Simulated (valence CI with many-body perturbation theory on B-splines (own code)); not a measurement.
## Forbidden lines of Pa⁸⁶⁺

Method: configuration interaction combined with many-body perturbation theory (CI+MBPT): three valence electrons over a frozen Dirac-Fock core [He], radial functions for each j: 11 s, 11 p, 10 d, 8 f, 5 g, 2 h, with the one-electron correlation potential Σ1, the two-electron term Σ2, the three-electron term Σ3, Breit, model QED; selected CI, second order for the rest, scaled by the run's own slope (own B-spline code, finite nucleus).

No measured spectrum was set against this ion. As an estimate, large intervals hold to a few tenths of a per cent, small ones and those within an open d or f shell to about a per cent.

Lines 51 to 85 of 85 in falling wavelength, among levels below 220460 × 10³ cm⁻¹, chosen from the decays that carry over 1 % of a level's rate. Wavelengths and rates use the calculated energies. Electric multipoles are in the length gauge with retardation, E1 and E2 with the static RPA response of the core. Weak lines are less certain than strong ones. Lines between different terms over intervals too small for the method are left out, as are lines whose strength nearly cancels. The highest levels of a list are the least certain.

Levels are named by their leading jj configuration (3d3/2^4 stands for four electrons in 3d with j = 3/2), which in mixed levels can hold well under half, so a name can repeat and another be missing. Letters in brackets count levels of one name in rising energy.

```csv
λ vac (nm),Upper,Lower,Type,A (s⁻¹),Branch %
0.06362,(2s 2p1/2 3d5/2) J=5/2 [b],(2s^2 2p1/2) J=1/2,E2,4.58e+13,1.2
0.06360,(2p1/2^2 3d5/2) J=5/2,(2s 2p1/2^2) J=1/2,E2,4.31e+13,1.2
0.06355,(2p1/2 2p3/2 3d5/2) J=7/2 [a],(2s 2p1/2 2p3/2) J=5/2,E2,2.62e+12,1.4
0.06353,(2s 2p3/2 3d5/2) J=1/2,(2s^2 2p3/2) J=3/2,E2,4.50e+13,1.3
0.06349,(2p1/2 2p3/2 3d5/2) J=9/2,(2s 2p1/2 2p3/2) J=5/2,E2,4.65e+13,41.5
0.06341,(2p1/2 2p3/2 3d5/2) J=7/2 [a],(2s 2p1/2 2p3/2) J=3/2 [a],E2,4.22e+13,22.9
0.06334,(2s 2p3/2 3d5/2) J=7/2 [b],(2s^2 2p3/2) J=3/2,E2,3.38e+13,3.0
0.06133,(2s^2 4p3/2) J=3/2,(2s^2 2p3/2) J=3/2,E2,1.99e+12,1.3
0.06108,(2p1/2^2 4f7/2) J=7/2,(2p1/2^2 2p3/2) J=3/2,E2,2.44e+13,3.0
0.06107,(2s 2p1/2 4f7/2) J=7/2 [b],(2s 2p1/2 2p3/2) J=3/2 [b],E2,1.45e+13,1.8
0.06107,(2s 2p1/2 4f7/2) J=5/2,(2s 2p1/2 2p3/2) J=1/2,E2,1.70e+13,2.1
0.06076,(2s 2p1/2 4f7/2) J=9/2,(2s 2p1/2 2p3/2) J=5/2,E2,2.31e+13,2.8
0.06075,(2s 2p1/2 4f7/2) J=7/2 [a],(2s 2p1/2 2p3/2) J=3/2 [a],E2,1.70e+13,2.1
0.06067,(2s^2 4f7/2) J=7/2,(2s^2 2p3/2) J=3/2,E2,2.34e+13,2.8
0.05489,(2s 2p1/2 5f7/2) J=7/2 [a],(2s 2p1/2 2p3/2) J=3/2 [b],E2,4.32e+12,1.0
0.05480,(2p1/2^2 5f7/2) J=7/2,(2p1/2^2 2p3/2) J=3/2,E2,1.66e+13,3.9
0.05480,(2s 2p1/2 5f7/2) J=7/2 [b],(2s 2p1/2 2p3/2) J=3/2 [b],E2,9.51e+12,2.2
0.05479,(2s 2p1/2 5f7/2) J=5/2,(2s 2p1/2 2p3/2) J=1/2,E2,1.12e+13,2.6
0.05455,(2s 2p1/2 5f7/2) J=9/2,(2s 2p1/2 2p3/2) J=5/2,E2,1.65e+13,3.8
0.05454,(2s 2p1/2 5f7/2) J=7/2 [a],(2s 2p1/2 2p3/2) J=3/2 [a],E2,1.22e+13,2.8
0.05447,(2s^2 5f7/2) J=7/2,(2s^2 2p3/2) J=3/2,E2,1.66e+13,3.8
0.05168,(2s 2p1/2 4p3/2) J=5/2,(2s 2p1/2^2) J=1/2,E2,2.49e+12,1.7
0.05147,(2s^2 4p3/2) J=3/2,(2s^2 2p1/2) J=1/2,E2,3.07e+12,2.0
0.05142,(2s 2p1/2 4f5/2) J=5/2 [a],(2s 2p1/2^2) J=1/2,E2,9.55e+12,1.1
0.05134,(2s 2p1/2 4f5/2) J=5/2 [b],(2s 2p1/2^2) J=1/2,E2,1.38e+13,1.6
0.05134,(2s 2p1/2 4f5/2) J=3/2,(2s 2p1/2^2) J=1/2,E2,2.36e+13,2.7
0.05112,(2s^2 4f5/2) J=5/2,(2s^2 2p1/2) J=1/2,E2,1.87e+13,2.1
0.05079,(2s 2p1/2 4d3/2) J=5/2,(2s^2 2p1/2) J=1/2,E2,6.21e+12,1.1
0.05077,(2p1/2^2 4d3/2) J=3/2,(2s 2p1/2^2) J=1/2,E2,8.70e+12,1.5
0.04693,(2s 2p1/2 5p3/2) J=5/2,(2s 2p1/2^2) J=1/2,E2,1.25e+12,1.0
0.04685,(2s 2p1/2 5f5/2) J=5/2 [a],(2s 2p1/2^2) J=1/2,E2,6.87e+12,1.5
0.04678,(2s 2p1/2 5f5/2) J=5/2 [b],(2s 2p1/2^2) J=1/2,E2,9.70e+12,2.2
0.04678,(2s 2p1/2 5f5/2) J=3/2,(2s 2p1/2^2) J=1/2,E2,1.68e+13,3.7
0.04675,(2s^2 5p3/2) J=3/2,(2s^2 2p1/2) J=1/2,E2,1.54e+12,1.2
0.04660,(2s^2 5f5/2) J=5/2,(2s^2 2p1/2) J=1/2,E2,1.36e+13,3.0
```

The run behind this took 60 s of wall time on one thread of AMD EPYC 7R43 (Zen 3). The host was shared with other jobs, which can slow a run.
